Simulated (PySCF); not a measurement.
def2 core potentials replace the inner electrons of Sn, Te.

Delta-SCF ions had no search for a lower state. 

Cartesian coordinates (Å):
```xyz
54

Sn     1.4327     1.5313     1.5016
Sn     1.5409    -1.4379    -1.4677
Sn    -1.5360     1.4378    -1.4714
Sn    -1.4361    -1.5327     1.4968
Te     3.2991     0.0746     0.0394
Te    -0.0824     3.2974     0.0044
Te    -0.0043    -0.0012     3.3174
Te    -3.2984    -0.0751     0.0302
Te     0.0831    -3.2982     0.0031
Te     0.0051     0.0006    -3.2772
C      2.6934     2.7739     2.7569
C      3.2578     2.2386     3.9316
C      4.0854     3.0354     4.7399
C      4.3520     4.3661     4.3796
C      3.7959     4.9002     3.2062
C      2.9684     4.1062     2.3950
H      3.0574     1.1956     4.2275
H      4.5240     2.6137     5.6572
H      4.9979     4.9899     5.0161
H      4.0067     5.9418     2.9193
H      2.5394     4.5374     1.4755
C      2.7690    -2.7018    -2.7339
C      2.1551    -3.4622    -3.7494
C      2.9339    -4.2896    -4.5752
C      4.3242    -4.3614    -4.3910
C      4.9376    -3.6073    -3.3780
C      4.1619    -2.7793    -2.5499
H      1.0648    -3.4154    -3.9060
H      2.4514    -4.8817    -5.3679
H      4.9328    -5.0093    -5.0401
H      6.0270    -3.6628    -3.2302
H      4.6558    -2.1941    -1.7571
C     -2.7606     2.7027    -2.7400
C     -4.1545     2.7765    -2.5630
C     -4.9279     3.6050    -3.3928
C     -4.3110     4.3634    -4.4004
C     -2.9197     4.2951    -4.5779
C     -2.1432     3.4672    -3.7504
H     -4.6512     2.1879    -1.7744
H     -6.0182     3.6577    -3.2504
H     -4.9178     5.0118    -5.0507
H     -2.4345     4.8904    -5.3665
H     -1.0520     3.4231    -3.9015
C     -2.7012    -2.7753     2.7478
C     -2.9748    -4.1077     2.3851
C     -3.8056    -4.9014     3.1932
C     -4.3662    -4.3671     4.3643
C     -4.1009    -3.0363     4.7254
C     -3.2701    -2.2397     3.9201
H     -2.5423    -4.5391     1.4674
H     -4.0153    -5.9430     2.9057
H     -5.0147    -4.9906     4.9984
H     -4.5430    -2.6143     5.6409
H     -3.0708    -1.1967     4.2165
```
Charge 0, spin multiplicity 1.

Problem. Predict the HOMO–LUMO gap, HOMO, vertical ionisation energy (Delta-SCF), LUMO, dipole moment, vertical electron affinity (Delta-SCF) and total energy from CAM-B3LYP-D3(BJ)/def2-SVP // PBE-D3(BJ)/def2-SVP (PySCF 2.14.0).

Solution. 
* **HOMO–LUMO gap**: 5.62 eV
* **HOMO**: -7.24 eV
* **vertical ionisation energy (Delta-SCF)**: 7.43 eV
* **LUMO**: -1.62 eV
* **dipole moment**: 0.013 e·Å
* **vertical electron affinity (Delta-SCF)**: 1.42 eV
* **total energy**: -3391.0818 Ha
